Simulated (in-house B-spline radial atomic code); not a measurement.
**The americium ion Am⁺: [Rn] 5f7 7s1**

Method: Dirac-Kohn-Sham BHandHLYP, spherical fractional occupations, Fermi nucleus of rms radius 5.9048 fm. Calculated with an all-electron radial atomic-structure program (B-spline basis).

Z_r = [3n² - l(l+1)]/(2<r>); Z_e = n√(-2ε); the last column is Slater's effective charge. Values are occupation-weighted means over j. An effective charge above Z reflects the relativistic contraction of the inner shells.

| shell | electrons | ε (eV) | <r> (bohr) | Z_r | Z_e | Slater |
| --- | --- | --- | --- | --- | --- | --- |
| 1s | 2 | -125510 | 0.01302 | 115.23 | 96.04 | 94.70 |
| 2s | 2 | -23834 | 0.05378 | 111.56 | 83.71 | 90.85 |
| 2p | 6 | -20013 | 0.05045 | 99.12 | 76.71 | 90.85 |
| 3s | 2 | -6127.9 | 0.1402 | 96.32 | 63.67 | 83.75 |
| 3p | 6 | -5049.8 | 0.1441 | 86.73 | 57.80 | 83.75 |
| 3d | 10 | -3977.3 | 0.1329 | 78.99 | 51.29 | 73.85 |
| 4s | 2 | -1619.2 | 0.3038 | 79.01 | 43.64 | 67.25 |
| 4p | 6 | -1259.1 | 0.3259 | 70.57 | 38.48 | 67.25 |
| 4d | 10 | -858.73 | 0.3402 | 61.73 | 31.78 | 55.85 |
| 4f | 14 | -466.28 | 0.334 | 53.90 | 23.42 | 44.45 |
| 5s | 2 | -377.4 | 0.6288 | 59.64 | 26.33 | 37.35 |
| 5p | 6 | -261.27 | 0.7034 | 51.89 | 21.91 | 37.35 |
| 5d | 10 | -127.32 | 0.8267 | 41.73 | 15.30 | 23.85 |
| 6s | 2 | -63.559 | 1.396 | 38.68 | 12.97 | 11.30 |
| 6p | 6 | -34.299 | 1.722 | 30.78 | 9.53 | 11.30 |
| 7s | 1 | -8.8986 | 3.851 | 19.08 | 5.66 | 3.20 |
| 5f | 7 | -8.4513 | 1.376 | 22.89 | 3.94 | 14.90 |

The least bound orbital is 5f7/2 at -7.961 eV, while the most diffuse is 7s1/2 (<r> = 3.851 bohr against 1.403 bohr): energy order and size order differ.

Spin-orbit splittings of the orbital energies (j = l + 1/2 above j = l - 1/2 when positive): 2p 4497 eV, 3p 1050 eV, 3d 208.4 eV, 4p 280 eV, 4d 51.12 eV, 4f 13.61 eV, 5p 68.73 eV, 5d 10.42 eV, 6p 11.39 eV, 5f 1.143 eV.

For the 1s electron the small component carries 13.7 % of the norm, the zero-frequency Breit interaction raises the level by 572.2 eV, self-energy by 399.6 eV, and vacuum polarisation lowers it by 104.5 eV.

Caution: exact exchange at fractional occupations of open shells leaves self-interaction of up to several eV.

Time and hardware: the calculation behind this took 4 s of wall time on one thread (processor not recorded).
